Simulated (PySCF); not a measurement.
All of these have the formula C2H9FN2Si2. Method: PySCF 2.14.0, density-fitted response routines, TDDFT PBE0/def2-SVPD, vertical, gas phase, core orbitals frozen in the response. Geometries: GFN2-xTB; one conformer of each isolated species. Triplets are in the Tamm–Dancoff approximation.

A. `N[Si@@H]1C[C@H](F)[SiH2]N1`
B. `N[Si@@]1(F)CCN[SiH2]1`
C. `CN1C[Si@H](F)N[SiH2]1`
D. `C=N[Si@@H](F)C[SiH2]N`

Lowest singlet levels (six at most, fewer where fewer were computed) with oscillator strengths:

1. 311 nm (f 0.000); 232 nm (f 0.027); 195 nm (f 0.024); 193 nm (f 0.024); 188 nm (f 0.172); 179 nm (f 0.003); T1 3.35 eV
2. 232 nm (f 0.002); 217 nm (f 0.017); 197 nm (f 0.016); 191 nm (f 0.001); 189 nm (f 0.015); 188 nm (f 0.002); T1 5.16 eV
3. 233 nm (f 0.010); 227 nm (f 0.003); 221 nm (f 0.023); 210 nm (f 0.024); 198 nm (f 0.004); 193 nm (f 0.075); T1 4.95 eV
4. 201 nm (f 0.023); 187 nm (f 0.021); 181 nm (f 0.042); 175 nm (f 0.010); 173 nm (f 0.026); 171 nm (f 0.018); T1 5.86 eV

Question: Which spectrum belongs to which structure?

Answer: 1 = D, 2 = C, 3 = B, 4 = A.
- A: S1 at 6.17 eV, HOMO→LUMO (93%); Löwdin shares by element: HOMO nitrogen 70%, silicon 8% or more, hydrogen 5% or more (atoms not listed hold the other 18%); LUMO silicon 43%, hydrogen 21% or more (atoms not listed hold the other 36%); HOMO -7.15 and LUMO 0.27 eV.
- B: S1 at 5.33 eV, HOMO→LUMO (78%), HOMO→LUMO+1 (17%); Löwdin shares by element: HOMO nitrogen 55% or more, carbon 11% or more, silicon 10% or more, hydrogen 6% or more (atoms not listed hold the other 18%); LUMO silicon 49%, nitrogen 7% or more, hydrogen 6% or more (atoms not listed hold the other 38%); HOMO -6.74 and LUMO -0.16 eV.
- C: S1 at 5.34 eV, HOMO→LUMO (93%); Löwdin shares by element: HOMO nitrogen 54% or more, carbon 17%, silicon 8% or more (atoms not listed hold the other 21%); LUMO silicon 37%, hydrogen 21% or more (atoms not listed hold the other 41%); HOMO -6.43 and LUMO 0.18 eV.
- D: S1 at 3.99 eV, HOMO-1→LUMO (51%), HOMO→LUMO (48%); Löwdin shares by element: HOMO nitrogen 58%, carbon 15% (atoms not listed hold the other 28%); LUMO carbon 41% or more, nitrogen 33% or more, silicon 6% or more, hydrogen 6% or more; HOMO -7.25 and LUMO -1.20 eV.
B and C have S1 within 0.01 eV of each other; their strongest listed levels stand at 6.42 eV (f 0.075) and 5.71 eV (f 0.017).

Without π bonds the low states are Rydberg-like; a valence basis with one diffuse set may place them up to an eV too high.

Cost: 4 timed runs behind this (TDDFT PBE0/def2-SVPD; inputs of 16 atoms) took 73 to 91 s of wall time each, on one thread of Arm Neoverse N1. The hosts were shared with other jobs.
